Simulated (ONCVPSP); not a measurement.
Pseudopotential generation for Eu: ONCV, LDA (Perdew-Wang 92), scalar-relativistic.

Input for ONCVPSP 4.0.1:

```
# ATOM AND REFERENCE CONFIGURATION
# atsym  z   nc   nv     iexc    psfile
  Eu 63.00    9    4  -001012      upf
#
#   n    l    f
    1    0    2.00
    2    0    2.00
    2    1    6.00
    3    0    2.00
    3    1    6.00
    3    2   10.00
    4    0    2.00
    4    1    6.00
    4    2   10.00
    4    3    7.00
    5    0    2.00
    5    1    6.00
    6    0    1.50
#
# PSEUDOPOTENTIAL AND OPTIMIZATION
# lmax
    3
#
#   l,   rc,      ep,       ncon, nbas, qcut
    0    1.95    0.00    4    7    4.90
    1    1.95    0.00    4    8    7.10
    2    1.95    0.35    3    7    4.30
    3    0.85    0.00    4    8   18.40
#
# LOCAL POTENTIAL
# lloc, lpopt,  rc(5),   dvloc0
    3    5    0.85    0.00
#
# VANDERBILT-KLEINMAN-BYLANDER PROJECTORs
# l, nproj, debl
    0    2    2.10
    1    2    4.00
    2    2    0.90
    3    0    4.00
#
# MODEL CORE CHARGE
# icmod, fcfact, rcfact
    2    0.30    1.10
#
# LOG DERIVATIVE ANALYSIS
# epsh1, epsh2, depsh
   -3.00    5.00    0.02
#
# OUTPUT GRID
# rlmax, drl
    6.00    0.01
#
# TEST CONFIGURATIONS
# ncnf
    4
# nvcnf
#   n    l    f
    4
    4    3    7.00
    5    0    2.00
    5    1    6.00
    6    0    2.00
#
    4
    4    3    7.00
    5    0    2.00
    5    1    6.00
    6    0    1.00
#
    4
    4    3    7.00
    5    0    2.00
    5    1    6.00
    6    0    0.00
#
    4
    4    3    5.00
    5    0    2.00
    5    1    6.00
    6    0    0.00
#
```

Command:

```bash
oncvpsp.x < Eu.dat > Eu.out
```

Output (shortened: citation, most of the input echo, consistency checks and plot data are left out):

```
[... start of the log left out ...]
       1                      -17.518845     79.51  WARNING - GHOST(-)
   2   1       -0.987998       -0.987573     79.51

       2                       -5.688645     67.55  WARNING - GHOST(-)
   3   2       -0.162201       -0.142357     67.55

 Testing for highly-localized positive-energy ghosts
       l    <radius>/rc     E Basis Diag.   E Cutoff

       0        0.247377        0.325657     49.78  WARNING - GHOST(+)

Test configuration 0

   n   l     f        eae           eps        diff
   1   0  2.0000-1776.02546389
   2   0  2.0000 -291.77699439
   2   1  6.0000 -260.08700224
   3   0  2.0000  -64.27174690
   3   1  6.0000  -54.40984264
   3   2 10.0000  -41.19643556
   4   0  2.0000  -12.82781435
   4   1  6.0000   -9.58182305
   4   2 10.0000   -5.05952783
   4   3  7.0000   -0.21699540   -0.21684442    1.51D-04
   5   0  2.0000   -1.75706220   -1.75706385   -1.65D-06
   5   1  6.0000   -0.98799487   -0.98799845   -3.58D-06
   6   0  1.5000   -0.22777019   -0.22776825    1.94D-06

    Total energies and differences
      AE_ref= -1.08365900D+04  AE_tst= -1.08365900D+04  dif=  0.00D+00
      PS_ref= -9.56453602D+01  PS_tst= -9.56453602D+01  dif=  1.14D-13
      PSP excitation error= -1.14D-13

Test configuration 1

sratom123: lschfb convergence ERROR n,l,iter=   4   3   4
```

The run stopped because the all-electron bound-state solver failed for one shell.

The run took about 2.6 s on one core of a shared server CPU.
